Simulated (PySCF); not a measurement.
AtO⁺ at r²SCAN

Level: r²SCAN. PySCF, scalar-relativistic core potentials, basis sets At cc-pVDZ-PP with ECP60, O cc-pVDZ.

```
state                                                                                                             : ³Σ⁻ (triplet), unpaired electrons π ↑↑
bond length                                                                                                       : 1.960 Å
harmonic wavenumber                                                                                               : 713 cm⁻¹
force constant                                                                                                    : 4.45 mdyn/Å
rotational constant Be                                                                                            : 0.2953 cm⁻¹
anharmonicity ωexe                                                                                                : 3.31 cm⁻¹
vibration–rotation constant αe                                                                                    : 0.00173 cm⁻¹
bond order (Mayer)                                                                                                : 1.96
dipole moment (positive dipole points towards O; it is taken about the centre of mass and depends on that origin) : -1.74 D
```

Spin–orbit coupling is left out, which matters for elements this heavy, above all for dissociation energies. The state is the lowest determinant that a PBE0 search found; another state may lie lower at other levels.
